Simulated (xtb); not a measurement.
C$_{4}$H$_{9}$LiO, singlet, at a GFN2-xTB geometry (such geometries of metal compounds can be far from the true shape), atoms displaced at random by about 0.06 Å a coordinate; GFN2-xTB run with xtb.

A correct input:

xtb was given this input:
```
$ xtb mol.xyz --gfn 2 --chrg 0 --uhf 0 --ohess --json

# file mol.xyz
15

Li     1.01168658     1.86940202     1.92305011
O      0.37426672     0.74999316     0.87090845
C     -0.00961361    -0.06072760    -0.05271871
C      1.05127935    -1.17906988    -0.42320780
C     -1.39365964    -0.63693681     0.35247148
C     -0.33262795     0.56547632    -1.47018668
H      0.66407672    -1.99828991    -1.03251648
H      1.26461397    -1.68006681     0.63643441
H      1.81778284    -0.72730477    -0.73428357
H     -1.12452725    -1.22180693     1.43927847
H     -1.77917940    -1.38573705    -0.22903548
H     -2.01456827     0.04071704     0.49788769
H      0.57608499     1.14514678    -1.78318001
H     -1.06784991     1.40457814    -1.25315521
H     -0.61520335    -0.05411426    -2.22475304
```

It converges to -17.53013 Eh.

Edit:
```diff
-$ xtb mol.xyz --gfn 2 --chrg 0 --uhf 0 --ohess --json
+$ xtb mol.xyz --gfn 2 --chrg 0 --uhf 0 --ohess --solvent --json
```

Q: What does the program do after this edit?

A: An option is misspelt. The program ignores the option; the run is otherwise unchanged.

Edit:
```diff
-$ xtb mol.xyz --gfn 2 --chrg 0 --uhf 0 --ohess --json
+$ xtb mol.xyz --gfn 3 --chrg 0 --uhf 0 --ohess --json
```

Q: What happens when this is run?

A: --gfn 3 names no method. The program accepts it and gives the same energy as the correct input, -17.53013 Eh, so here the slip does no harm.

Edit:
```diff
-$ xtb mol.xyz --gfn 2 --chrg 0 --uhf 0 --ohess --json
+$ xtb mol.xyz --gfn 2 --chrg 0 --uhf 0 --hess --json
```

Q: Predict the outcome of the edited job.

A: --hess was run on a geometry that wasn't optimised. The run ends without an error, but with the wrong result: -17.44986 Eh against -17.53013 Eh for the correct input (50.37 kcal/mol). Signs: gap 2.77 eV in place of 3.48 eV; gradient norm 0.392 Eh/bohr in place of 0.000 Eh/bohr.
